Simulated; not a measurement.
```yaml
crystal:
  periodic: [false, false, false]
  atoms:
    - {symbol: Ga, position_ang: [-0.130962, 0.450826, -0.706693]}
    - {symbol: N, position_ang: [-0.305462, 0.208970, 1.390685]}
    - {symbol: C, position_ang: [0.452941, -0.815484, 2.220936]}
    - {symbol: C, position_ang: [-0.124522, -0.793730, 3.644014]}
    - {symbol: C, position_ang: [0.250470, -2.189862, 1.573865]}
    - {symbol: C, position_ang: [1.931121, -0.411507, 2.231307]}
    - {symbol: H, position_ang: [-0.121089, 1.144121, 1.792715]}
    - {symbol: H, position_ang: [-1.316513, 0.068230, 1.556773]}
    - {symbol: H, position_ang: [-0.014360, 0.205667, 4.113041]}
    - {symbol: H, position_ang: [0.407727, -1.521449, 4.286965]}
    - {symbol: H, position_ang: [-1.199774, -1.069613, 3.651591]}
    - {symbol: H, position_ang: [-0.824478, -2.458317, 1.510724]}
    - {symbol: H, position_ang: [0.689566, -2.230204, 0.557102]}
    - {symbol: H, position_ang: [0.748250, -2.970490, 2.180240]}
    - {symbol: H, position_ang: [2.368131, -0.409620, 1.214584]}
    - {symbol: H, position_ang: [2.073431, 0.593721, 2.679626]}
    - {symbol: H, position_ang: [2.511138, -1.128220, 2.843684]}
    - {symbol: C, position_ang: [1.663311, -0.040242, -1.411919]}
    - {symbol: C, position_ang: [1.751381, 0.051540, -2.938078]}
    - {symbol: H, position_ang: [1.958404, -1.045203, -1.046371]}
    - {symbol: H, position_ang: [2.358493, 0.684087, -0.928116]}
    - {symbol: H, position_ang: [2.790845, -0.118669, -3.289437]}
    - {symbol: H, position_ang: [1.121458, -0.711579, -3.440573]}
    - {symbol: H, position_ang: [1.442928, 1.045631, -3.322697]}
    - {symbol: C, position_ang: [-1.282287, 2.076820, -0.966564]}
    - {symbol: C, position_ang: [-0.656577, 3.295351, -0.280772]}
    - {symbol: H, position_ang: [-2.312452, 1.876956, -0.605737]}
    - {symbol: H, position_ang: [-1.346827, 2.217769, -2.065977]}
    - {symbol: H, position_ang: [-1.244489, 4.213849, -0.500153]}
    - {symbol: H, position_ang: [-0.632194, 3.207805, 0.826738]}
    - {symbol: H, position_ang: [0.379785, 3.496342, -0.623406]}
    - {symbol: C, position_ang: [-1.539119, -1.119763, -1.511144]}
    - {symbol: C, position_ang: [-2.074613, -0.735851, -2.846071]}
    - {symbol: H, position_ang: [-2.252147, -1.117476, -0.663976]}
    - {symbol: H, position_ang: [-0.802745, -1.944927, -1.477155]}
    - {symbol: H, position_ang: [-2.711488, -1.572552, -3.230022]}
    - {symbol: H, position_ang: [-2.726471, 0.158744, -2.813154]}
    - {symbol: H, position_ang: [-1.280819, -0.591685, -3.606576]}
basis:
  gaussian: {orbitals: def2-TZVP, initial_orbitals: start.molden}
total_charge: 1
magnetization: {spin_polarized: true, initial_magnetization: 1}
hamiltonian: {xc: pbe0, dispersion: d4}
scf: {omitted_lower_state_checks: [starts]}
output: {orbitals: {seedname: orbitals}}
```

The file start.molden holds the orbitals of an earlier run on this structure, at another level or in another basis.

```sh
$ dft run in.yaml --threads 4 --pin off --events-out ev --progress --plain --max-ram 6963MiB
```

Q: Does this run fit into the memory that it is given?

A: No. It has 545 basis functions, and the program plans for 10 GiB where 7 GiB are given.

Cost: the PBE0-D4/def2-TZVP single point behind this (38 atoms in its input) lasted 19 s of wall time on 4 threads of Arm Neoverse V1. The host was shared, and the program was a development build.
